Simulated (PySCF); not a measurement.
The same groups moved round the core (azulene cyano). All species are isolated molecules in the gas phase. Strings in code marks are SMILES.

Level of theory: B3LYP-D3(BJ)/def2-TZVP // B3LYP-D3(BJ)/def2-SVP (PySCF). B3LYP has the VWN-RPA correlation part, as in Gaussian. Delta-SCF ions had no search for a lower state. Excitations are Tamm–Dancoff values on a coarser integration grid. The basis has no diffuse functions, so Rydberg states are missing or too high.

| species | vertical ionisation energy (Delta-SCF) (eV) | S1 oscillator strength | dipole moment (D) | brightest of the four lowest singlets (TDA) (eV) |
|---|---|---|---|---|
| `c1cc2cc(C#N)cc-2ccc1` | 7.87 | 0.015 | 6.61 | – |
| `N#Cc1ccc2cccc-2cc1` | 7.81 | 0.013 | 4.26 | 5.32 |
| `c1c2-c(c(C#N)cc2)cccc1` | 7.81 | 0.009 | 6.05 | 5.21 |
| `c1c(cccc2-c1ccc2)C#N` | 7.81 | 0.014 | 4.81 | 5.35 |
| `N#Cc1ccccc2cccc1-2` | 7.79 | 0.014 | 4.64 | 5.22 |
